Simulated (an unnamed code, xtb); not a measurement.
Ligand exchange: CH5N + C3H10BN → CH6N2 + C3H9B

Species: CH5N (methylamine) `CN`, singlet; C3H10BN `CC(C)BN`, singlet; CH6N2 `CNN`, singlet; C3H9B `BC(C)C`, singlet. The partners trade H for NH2: N–H and B–NH2 bonds give way to N–NH2 and B–H.

Shapes, held fixed at every level: PBE0-D4/def2-TZVP. Flexible molecules stand in one conformer, not always the lowest. Programs: unnamed code, xtb 6.7.1. The zero-point and thermal change to 298 K, harmonic and unscaled (PBE0-D4/def2-TZVP), is -9.7 kJ/mol.

```json
{"level": "GFN2-xTB", "kind": "semi-empirical", "ΔH(298 K) (kJ/mol)": "+185.2", "less CCSD(T)/CBS estimate": "-110.1", "core time (sum over the molecules)": "–"}
{"level": "SPW92/def2-TZVPP", "kind": "LDA", "ΔH(298 K) (kJ/mol)": "+293.5", "less CCSD(T)/CBS estimate": "-1.8", "core time (sum over the molecules)": "14 s"}
{"level": "PBE0-D4/def2-TZVPP", "kind": "global hybrid", "ΔH(298 K) (kJ/mol)": "+289.8", "less CCSD(T)/CBS estimate": "-5.5", "core time (sum over the molecules)": "29 s"}
{"level": "r2SCAN0-D4/def2-TZVPP", "kind": "global hybrid", "ΔH(298 K) (kJ/mol)": "+295.7", "less CCSD(T)/CBS estimate": "+0.4", "core time (sum over the molecules)": "44 s"}
{"level": "wB97M-V/def2-TZVPP", "kind": "range-separated hybrid", "ΔH(298 K) (kJ/mol)": "+291.4", "less CCSD(T)/CBS estimate": "-3.9", "core time (sum over the molecules)": "2.1 min"}
{"level": "CCSD(T)/def2-TZVPP", "kind": "coupled cluster or CI", "ΔH(298 K) (kJ/mol)": "+295.1", "less CCSD(T)/CBS estimate": "-0.2", "core time (sum over the molecules)": "44 min"}
{"level": "CCSD/def2-TZVPP", "kind": "coupled cluster or CI", "ΔH(298 K) (kJ/mol)": "+293.8", "less CCSD(T)/CBS estimate": "-1.5", "core time (sum over the molecules)": "–"}
{"level": "CCSD(T)/CBS estimate", "kind": "coupled cluster or CI", "ΔH(298 K) (kJ/mol)": "+295.3", "less CCSD(T)/CBS estimate": "0.0", "core time (sum over the molecules)": "48 min"}
```

The highest level, CCSD(T)/CBS estimate, gives ΔH(298 K) = +295.3 kJ/mol; the levels span +185.2 to +295.7. GFN2-xTB strays far from the other rows. The column of differences is taken from that level and isn't an error. No measured value is set beside it here. The CBS estimate extrapolates MP2 from def2-TZVPP and def2-QZVPP and adds CCSD(T) − MP2 in the triple-zeta set, cores frozen. Core time is wall time times threads, on shared x86 and Arm servers, and rough.

Run times, on various AMD EPYC, Arm Neoverse and Intel Xeon processors (where recorded), for example: r2SCAN0-D4/def2-TZVPP single point in the unnamed code (4 runs, 7 to 15 atoms), 1.9 to 9 s each on 2 to 4 threads; wB97M-V/def2-TZVPP single point in the unnamed code (4 runs, 7 to 15 atoms), 4.1 to 21 s each on 2 to 4 threads; CCSD(T)/def2-TZVPP single point in the unnamed code (4 runs, 7 to 15 atoms), 7 s to 14 min each on 2 to 4 threads. Each time covers all that its run computed. Some hosts were shared, and the unnamed code was a development build.
